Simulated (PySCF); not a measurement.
H3NSeZn, SMILES [NH2][Zn][SeH]. Atoms are numbered in the order given.

```xyz
6

Zn    -0.0189     0.8539     0.0000
N      0.1197     2.6788     0.0000
H     -0.2457     3.1624    -0.8202
H     -0.2457     3.1624     0.8202
Se     0.0484    -1.4462     0.0000
H     -1.4275    -1.5221     0.0000
```
Charge 0, spin multiplicity 1.

Geometry optimised at B3LYP-D3(BJ)/def2-SVP. The structure was generated by enumeration; whether it is a known compound was not checked. One conformer was computed; it need not be the lowest.

The numbers are results of PBE/def2-TZVPD (PySCF), not measurements.

Mulliken values depend strongly on the basis, most of all with diffuse functions as here. ESP charges are fitted to the potential on shells at 1.4 to 2.0 van der Waals radii. Atomic charges (e):

```tsv
atom	Mulliken	ESP fit	meta-Löwdin	IAO
Zn1	-0.12	…	1.08	1.21
N2	-0.37	…	-0.97	-1.15
H3	0.21	0.25	0.21	0.26
H4	0.21	0.25	0.21	0.26
Se5	-0.09	…	-0.60	-0.64
H6	0.16	0.06	0.07	0.07
```

Problem. What belongs in the gaps? (The exact figures need the calculation; the answer reports its results.)

Solution. 
- Zn1, ESP fit: 0.53
- N2, ESP fit: -0.78
- Se5, ESP fit: -0.31
